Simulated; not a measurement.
Species: Lr+. Configuration: [Hg] 5f14 6p5 7s2 7p1 (not the ground configuration). Calculated with a radial shooting solver on a logarithmic mesh with Libxc functionals: scalar-relativistic Kohn-Sham, PBE, spin-polarised, spherical densities, point nucleus; open shells are filled with parallel spins first (spin-orbit coupling, left out, can overturn this in heavy ions).

Local quantities along the radius. ELF = 1/(1 + alpha^2) is the electron localisation function; alpha = (tau - tau_W)/tau_unif compares the Pauli kinetic energy density with that of the uniform gas (summed over spins). tau is taken from the large components.

```
   r/bohr * ELF (the largest magnitude, 1, reaches the edge; | marks zero)
0.0009338 |                                                      *
 0.001286 |                                                      *
 0.001785 |                                                      *
 0.002458 |                                                      *
 0.003385 |                                                      *
   0.0047 |                                                     *
 0.006472 |                                                   *
 0.008984 |                                          *
  0.01237 |                        *
  0.01718 |                  *
  0.02365 |                              *
  0.03257 |                                        *
  0.04522 |                                 *
  0.06227 |                  *
  0.08644 |                               *
    0.119 |                                    *
   0.1639 |                 *
   0.2276 |                                 *
   0.3134 |                                  *
   0.4351 |               *
   0.5991 |                                  *
   0.8251 |                             *
    1.145 |                         *
    1.577 |                     *
     2.19 |        *
    3.015 |                   *
    4.186 |                                  *
    5.765 |               *
    7.939 | *
    11.02 *
```

On this mesh the ELF has minima near r = 0.017, 0.062, 0.16, 0.44, 2.2 bohr, which separate the shells, and maxima near 0.033 (0.75), 0.10 (0.69), 0.27 (0.71), 0.60 (0.63), 4.2 (0.64).

The calculation behind this needed 0.43 s on one thread of Arm Neoverse V2. The host was shared with other jobs.
